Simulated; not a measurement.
Values are calculated unless marked as measured or tabulated.
Species: the mercury ion Hg+. Configuration: [Xe] 4f14 5d10 6s1.

Level of theory: scalar-relativistic Kohn-Sham, AM05, spin-polarised, spherical densities, point nucleus; open shells are filled with parallel spins first (spin-orbit coupling, left out, can overturn this in heavy ions) (a radial shooting solver on a logarithmic mesh with Libxc functionals).

Energy parts (eV):
| part | energy |
|---|---|
| total | -533670.62 |
| kinetic | 599135.16 |
| electron-nucleus | -1329234.38 |
| Hartree | 206220.31 |
| exchange-correlation | -9791.72 |

Orbitals (lengths in bohr, moments of r in powers of bohr):
1s up: occ. 1; eigenvalue (eV) -83134.94; <r^4> 3.995e-07; <1/r> 97.60; <r> 0.01659; <r^2> 0.0003809
1s down: occ. 1; eigenvalue (eV) -83134.92; <r^4> 3.995e-07; <1/r> 97.60; <r> 0.01659; <r^2> 0.0003809
2s up: occ. 1; eigenvalue (eV) -14742.85; <r^4> 0.00005827; <1/r> 22.89; <r> 0.06995; <r^2> 0.005799
2s down: occ. 1; eigenvalue (eV) -14742.85; <r^4> 0.00005827; <1/r> 22.89; <r> 0.06995; <r^2> 0.005799
2p up: occ. 3; eigenvalue (eV) -12715.72; <r^4> 0.00004765; <1/r> 20.28; <r> 0.06330; <r^2> 0.004901
2p down: occ. 3; eigenvalue (eV) -12715.71; <r^4> 0.00004765; <1/r> 20.28; <r> 0.06330; <r^2> 0.004901
3s up: occ. 1; eigenvalue (eV) -3504.985; <r^4> 0.002103; <1/r> 8.483; <r> 0.1808; <r^2> 0.03737
3s down: occ. 1; eigenvalue (eV) -3504.975; <r^4> 0.002103; <1/r> 8.483; <r> 0.1808; <r^2> 0.03737
3p up: occ. 3; eigenvalue (eV) -2919.516; <r^4> 0.002323; <1/r> 7.717; <r> 0.1822; <r^2> 0.03852
3p down: occ. 3; eigenvalue (eV) -2919.506; <r^4> 0.002323; <1/r> 7.717; <r> 0.1822; <r^2> 0.03852
3d up: occ. 5; eigenvalue (eV) -2303.603; <r^4> 0.001783; <1/r> 7.258; <r> 0.1651; <r^2> 0.03189
3d down: occ. 5; eigenvalue (eV) -2303.595; <r^4> 0.001783; <1/r> 7.258; <r> 0.1651; <r^2> 0.03189
4s up: occ. 1; eigenvalue (eV) -776.9664; <r^4> 0.04677; <1/r> 3.644; <r> 0.3994; <r^2> 0.1800
4s down: occ. 1; eigenvalue (eV) -776.9519; <r^4> 0.04677; <1/r> 3.644; <r> 0.3994; <r^2> 0.1800
4p up: occ. 3; eigenvalue (eV) -585.0189; <r^4> 0.06270; <1/r> 3.284; <r> 0.4257; <r^2> 0.2060
4p down: occ. 3; eigenvalue (eV) -585.0014; <r^4> 0.06270; <1/r> 3.284; <r> 0.4257; <r^2> 0.2060
4d up: occ. 5; eigenvalue (eV) -357.4939; <r^4> 0.08591; <1/r> 2.947; <r> 0.4491; <r^2> 0.2330
4d down: occ. 5; eigenvalue (eV) -357.4735; <r^4> 0.08590; <1/r> 2.947; <r> 0.4491; <r^2> 0.2330
4f up: occ. 7; eigenvalue (eV) -105.0635; <r^4> 0.1598; <1/r> 2.534; <r> 0.4826; <r^2> 0.2811
4f down: occ. 7; eigenvalue (eV) -105.0417; <r^4> 0.1597; <1/r> 2.534; <r> 0.4826; <r^2> 0.2811
5s up: occ. 1; eigenvalue (eV) -127.3299; <r^4> 1.206; <1/r> 1.508; <r> 0.9012; <r^2> 0.9113
5s down: occ. 1; eigenvalue (eV) -127.3117; <r^4> 1.203; <1/r> 1.508; <r> 0.9010; <r^2> 0.9107
5p up: occ. 3; eigenvalue (eV) -75.6402; <r^4> 2.267; <1/r> 1.280; <r> 1.040; <r^2> 1.224
5p down: occ. 3; eigenvalue (eV) -75.5962; <r^4> 2.247; <1/r> 1.281; <r> 1.039; <r^2> 1.220
5d up: occ. 5; eigenvalue (eV) -18.9909; <r^4> 12.35; <1/r> 0.8930; <r> 1.478; <r^2> 2.581
5d down: occ. 5; eigenvalue (eV) -18.6720; <r^4> 11.74; <1/r> 0.9019; <r> 1.461; <r^2> 2.520
6s up: occ. 1; eigenvalue (eV) -15.1258; <r^4> 76.09; <1/r> 0.5084; <r> 2.491; <r^2> 7.014
6s down: occ. 0; eigenvalue (eV) -14.2264; <r^4> 79.89; <1/r> 0.5081; <r> 2.504; <r^2> 7.121
6p up: occ. 0; eigenvalue (eV) -7.6679; <r^4> 276.3; <1/r> 0.3699; <r> 3.378; <r^2> 13.04
6p down: occ. 0; eigenvalue (eV) -6.9449; <r^4> 336.4; <1/r> 0.3562; <r> 3.519; <r^2> 14.24

The highest occupied level is 6s up at -15.126 eV. The density falls to 0.001 e/bohr^3 at r = 3.88 bohr. Spin moment in Bohr magnetons: 1. For comparison, the ionisation energy in NIST's Atomic Spectra Database is 18.757 eV (measured). In exact Kohn-Sham theory the highest level is minus the ionisation energy, but local and semilocal functionals leave it too shallow, through self-interaction and a potential that decays too fast; potentials with the right tail come closer. Summed over all electrons, <r^2> = 50.19 bohr^2, which gives a Langevin (diamagnetic) susceptibility term of -39.8 x 10^-6 cm^3/mol.

Time and hardware: the calculation behind this took 0.56 s of wall time on one thread (processor not recorded).
